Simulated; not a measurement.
PBE against CCSD(T) for [HSe]−. Each level is taken at its own relaxed geometries (where no basis is named, def2-TZVPD; correlated levels with the program's default frozen cores; DFT functionals carry a dispersion term only where D3 is named; B3LYP without a tag has the VWN-RPA local term).

The structure compared is the lowest at CCSD(T) among those that both levels reach and that pass the checks made (modes over 15 cm⁻¹, clear bonding, no singlet with degenerate open orbitals and, where defined, T1 under 0.022 for singlets or 0.03 for open shells and <S²> within 0.1 of the pure value). Its geometry at CCSD(T):

```xyz
2

Se     0.0587    -0.0222    -0.7357
H     -0.0587     0.0222     0.7357
```
Charge -1, spin multiplicity 1.

```json
[
 {"quantity": "mean Se–H bond of the singlet (Å)", "B3LYP/6-31G*": "1.494", "PBE": "…", "r2SCAN": "1.472", "r2SCANh": "1.469", "PBE0": "1.473", "CAM-B3LYP": "1.470", "MP2": "1.466", "CCSD(T)": "1.477"},
 {"quantity": "highest mode of the singlet (cm⁻¹)", "B3LYP/6-31G*": "2291", "PBE": "…", "r2SCAN": "2383", "r2SCANh": "2406", "PBE0": "2393", "CAM-B3LYP": "2398", "MP2": "2459", "CCSD(T)": "2368"}
]
```

Problem. Estimate the withheld PBE values from the levels shown.

Solution. 
- mean Se–H bond of the singlet (Å), PBE: 1.487
- highest mode of the singlet (cm⁻¹), PBE: 2303

PBE − CCSD(T): mean Se–H bond of the singlet (Å) +0.010; highest mode of the singlet (cm⁻¹) -66.

Singlets are restricted at MP2, CCSD(T). Singlets are unrestricted at B3LYP/6-31G*, PBE, r2SCAN, r2SCANh, PBE0, CAM-B3LYP. CCSD(T) started from a stationary point reached with r2SCANh/def2-TZVPD; MP2 started from a stationary point reached with r2SCANh/def2-TZVPD. Multiplicity 3 is left out (unconverged or unlike at the two levels, or too high above the lowest end found). 

CCSD(T) is a level with limits of its own, so these are differences from it and not errors. Atoms up to krypton are treated without relativity. Differences are taken before rounding.
Bonds are judged by distance (1.2 times the sum of covalent radii, 1.32 for bridging hydrogen, 1.5 where pieces are held stiffly; atoms across a flat four-ring of two O, N, S or halogen bridges, and doubly bridged s-block atoms, are not joined).
